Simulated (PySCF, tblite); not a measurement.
Isomers of C7H16Si2. Method: GFN2-xTB as coded in tblite; computed harmonic values from a numerical Hessian at the method's own geometry, unscaled. This tight-binding method is rough: wavenumbers can miss measured ones by several per cent, in bad cases by 10 to 20. Modes of hydrogen on silicon can be 10 to 20 % off. One conformer each.

Electronic energies: PBE0/pcSseg-1 single points on the GFN2-xTB geometries (PySCF, gas phase).

| SMILES | electronic energy, lowest = 0 (kJ/mol) |
| --- | --- |
| C=C[Si@@H]1CC[C@H](CC)[SiH2]1 | 0.0 |
| [SiH3]/C=C\[SiH2]C1CCCC1 | 45.0 |
| C=CC[C@@H]1C[SiH2][SiH2][C@@H]1C | 25.7 |
| [SiH3]/C=C(\[SiH3])C1CCCC1 | 62.8 |
| C=C[C@@H]1C[C@H]1[C@@H]([SiH3])C[SiH3] | 144.2 |

How do GFN2-xTB zero-point energies change the relative energies?

```json
{"SMILES": "C=C[Si@@H]1CC[C@H](CC)[SiH2]1", "ZPE (kJ/mol)": "538.6", "of it from modes above 1550 cm⁻¹": "281.7", "electronic (kJ/mol)": "0.0", "with ZPE, lowest = 0 (kJ/mol)": "0.0", "lowest mode (cm⁻¹)": "37", "rings": "1"}
{"SMILES": "C=CC[C@@H]1C[SiH2][SiH2][C@@H]1C", "ZPE (kJ/mol)": "533.6", "of it from modes above 1550 cm⁻¹": "277.8", "electronic (kJ/mol)": "25.7", "with ZPE, lowest = 0 (kJ/mol)": "20.7", "lowest mode (cm⁻¹)": "52", "rings": "1"}
{"SMILES": "[SiH3]/C=C\\[SiH2]C1CCCC1", "ZPE (kJ/mol)": "527.8", "of it from modes above 1550 cm⁻¹": "272.4", "electronic (kJ/mol)": "45.0", "with ZPE, lowest = 0 (kJ/mol)": "34.2", "lowest mode (cm⁻¹)": "27", "rings": "1"}
{"SMILES": "[SiH3]/C=C(\\[SiH3])C1CCCC1", "ZPE (kJ/mol)": "523.0", "of it from modes above 1550 cm⁻¹": "268.3", "electronic (kJ/mol)": "62.8", "with ZPE, lowest = 0 (kJ/mol)": "47.2", "lowest mode (cm⁻¹)": "37", "rings": "1"}
{"SMILES": "C=C[C@@H]1C[C@H]1[C@@H]([SiH3])C[SiH3]", "ZPE (kJ/mol)": "514.3", "of it from modes above 1550 cm⁻¹": "272.5", "electronic (kJ/mol)": "144.2", "with ZPE, lowest = 0 (kJ/mol)": "119.9", "lowest mode (cm⁻¹)": "36", "rings": "1"}
```

The zero-point energies span 24.3 kJ/mol, from `C=C[C@@H]1C[C@H]1[C@@H]([SiH3])C[SiH3]` to `C=C[Si@@H]1CC[C@H](CC)[SiH2]1`. The order is unchanged.

And how do the electronic energies of GFN2-xTB itself compare?

`C=C[Si@@H]1CC[C@H](CC)[SiH2]1` 102.6; `C=CC[C@@H]1C[SiH2][SiH2][C@@H]1C` 66.7; `[SiH3]/C=C\[SiH2]C1CCCC1` 43.7; `[SiH3]/C=C(\[SiH3])C1CCCC1` 0.0; `C=C[C@@H]1C[C@H]1[C@@H]([SiH3])C[SiH3]` 91.9 kJ/mol, lowest = 0. Against the energies above, taken from the same isomer `C=C[Si@@H]1CC[C@H](CC)[SiH2]1`, the largest difference is 165.4 kJ/mol.

What do entropy and thermal enthalpy add at 298.15 K and 1 bar (rigid rotor, harmonic oscillator, one conformer each)?

```csv
SMILES,point group,symmetry number,S (J/(mol K)),H − H(0) (kJ/mol),ZPE + H − H(0) − TS (kJ/mol)
C=C[Si@@H]1CC[C@H](CC)[SiH2]1,C1,1,464.5,35.82,435.9
C=CC[C@@H]1C[SiH2][SiH2][C@@H]1C,C1,1,445.7,34.35,435.1
[SiH3]/C=C\[SiH2]C1CCCC1,C1,1,482.4,35.72,419.7
[SiH3]/C=C(\[SiH3])C1CCCC1,C1,1,466.9,35.36,419.1
C=C[C@@H]1C[C@H]1[C@@H]([SiH3])C[SiH3],C1,1,480.1,37.23,408.4
```

Wall time of the runs with 25 atoms in the input: PBE0/pcSseg-1 NMR shielding in PySCF (5 runs), 52 s to 2.2 min each. They ran on one thread of Arm Neoverse N1 or Arm Neoverse V2. Each time covers all that its run computed. The hosts were shared with other jobs, which can slow a run.
